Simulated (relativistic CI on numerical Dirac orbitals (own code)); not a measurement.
# What each ingredient does to the levels of Db LXVII

Base calculation: Dirac-Coulomb-Breit CI, orbitals from a KLI potential per configuration, QED by a radiative potential, unscaled Slater integrals.

Configurations in the expansion (outside the closed core [Ar] 3d10): 4s2.4p6.4d3, 4s2.4p6.4d2.4f, 4s2.4p5.4d4, 4s2.4p5.4d3.4f, 4s.4p6.4d4, 4s.4p6.4d3.4f, 4s2.4p6.4d.4f.5s, 4s2.4p6.4d2.5s, 4s2.4p6.4d2.5p, 4s2.4p5.4d3.5s, 4s2.4p6.4d2.5f, 4p6.4d4.4f, 4s2.4p6.4d.5s.5p, 4s.4p6.4d2.4f.5s, 4s2.4p6.4d2.6s, 4s2.4p6.4d2.6p, 4s2.4p6.4d2.6f, 4s2.4p6.4d2.7p, 4s2.4p6.4d.4f2, 4s2.4p6.4f3, 4s2.4p5.4d.4f3, 4s.4p6.4d.4f3, 4s2.4p6.4f2.5s, 4p6.4d5, 4p5.4d6, 4p5.4d5.4f, 4s2.4p6.4d.5s2, 4s2.4p6.4f.5s2, 4s2.4p5.4d.4f.5s2, 4s.4p6.4d.4f.5s2. Double excitations out of closed p, d and f shells are left out; levels of such configurations are missing from the list, as are those of other unlisted configurations, and high levels can miss mixing partners. These lack a partner that the ground configuration has and come out too high: 4s2.4p6.4d2.5p, 4s2.4p5.4d3.5s, 4s2.4p6.4d2.5f, 4s2.4p6.4d2.6s, 4s2.4p6.4d2.6p.

Variants: (1) valence Slater integrals scaled by 0.9; (2) QED terms removed. Shifts of the energy above 4s2.4p6.4d3 2D_3/2, in eV, for the lowest level and the first level of each name with at least 55 % of one term (blank where a level changes its place among those of its configuration and J or its character, or is not in the variant):

| Level | Base | Δ(1) | Δ(2) |
| --- | --- | --- | --- |
| 4s2.4p6.4d3 2D_3/2 | 0.000 | 0.000 | 0.000 |
| 4s2.4p6.4d3 4F_5/2 | 109.553 | +0.628 | -0.223 |
| 4s2.4p6.4d3 4F_7/2 | 224.905 | +0.655 | -0.445 |
| 4s2.4p6.4d3 2H_11/2 | 234.689 | -0.349 | -0.446 |
| 4s2.4p6.4d3 2F_7/2 | 240.337 | -0.876 | -0.445 |
| 4s2.4p6.4d2.4f 4I°_9/2 | 439.603 | +0.785 | +0.143 |
| 4s2.4p5.4d4 2K°_15/2 | 515.464 | +0.737 | +0.915 |

At this charge energies of transitions that change n are usually good to better than 1 %, and those within a shell (Δn = 0) to a few per cent.

Ionisation energy from the two ground configurations alone: base 4708.6 eV. The NIST ASD value (theoretical) is 4710 eV.

LS names give the leading component of a level, which can be under half, so a name can repeat, a term be missing and a line seem to break the LS rules.

Run times: 3 timed runs behind this needed 19 to 21 s of wall time each, on one thread of Arm Neoverse N1. The hosts were shared with other jobs.
